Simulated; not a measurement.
The numbers below are computed, except where a source is named.
Sm3+, 59 electrons, occupied as [Kr] 4d10 4f5 5s1.75 5p6 5d0.25 (fractional occupations, a model configuration).

Level of theory: Dirac Kohn-Sham, exchange-only LDA, spin-unpolarised, spherical densities, finite nucleus; open shells fill j = l - 1/2 first; Fermi nuclear charge, rms radius 5.0819 fm (a radial shooting solver on a logarithmic mesh with Libxc functionals).

Energy parts (Ry):
part                   energy
total             -20837.4362
kinetic            22595.5462
electron-nucleus  -50954.9853
Hartree             7965.9566
exchange            -443.9536

Orbitals (lengths in bohr, moments of r in powers of bohr; <r^-3> diverges for s and p1/2; r(90%) holds 90 % of the orbital's charge):
orbital  occ.  eigenvalue (Ry)  r(90%)      <r^2>  <r^-3>      <r>
1s1/2       2        -3425.738  0.0411  0.0007059       -  0.02276
2s1/2       2        -561.4652   0.150    0.01107       -  0.09657
2p1/2       2        -532.5549   0.133   0.008055       -  0.08076
2p3/2       4        -488.3063   0.142   0.009298    8880  0.08739
3s1/2       2        -124.7489   0.375    0.07437       -   0.2549
3p1/2       2        -112.2702   0.367    0.06948       -   0.2444
3p3/2       4        -103.3175   0.385    0.07670    1852   0.2572
3d3/2       4        -81.57558   0.358    0.06167   309.1   0.2288
3d5/2       6        -79.62959   0.363    0.06369   277.0   0.2328
4s1/2       2        -26.54917   0.832     0.3785       -   0.5789
4p1/2       2        -21.76177   0.863     0.3997       -   0.5925
4p3/2       4        -19.77679   0.905     0.4396   411.3   0.6216
4d3/2       4        -11.87517   0.996     0.5094   57.89   0.6625
4d5/2       6        -11.51916    1.01     0.5251   51.21   0.6727
4f5/2       5         -2.35349    1.53      1.044   6.928   0.9007
4f7/2       0         -2.30923    1.55      1.069   6.705   0.9110
5s1/2    1.75         -5.16293    1.98      2.125       -    1.376
5p1/2       2         -3.82033    2.22      2.635       -    1.527
5p3/2       4         -3.52683    2.34      2.925   60.36    1.610
5d3/2    0.25         -1.75859    3.29      5.545   4.878    2.199
5d5/2       0         -1.72908    3.34      5.714   4.297    2.233

The highest occupied level is 5d3/2 at -23.927 eV. The configuration is held as typed, so some empty levels lie below it. Summed over all electrons, <r^2> = 37.10 bohr^2, which gives a Langevin (diamagnetic) susceptibility term of -29.4 x 10^-6 cm^3/mol. The electron density at the nucleus is 5.309e+05 e/bohr^3. The density falls to 0.001 e/bohr^3 at r = 3.39 bohr.

The calculation behind this took 0.14 s on one thread (processor not recorded).
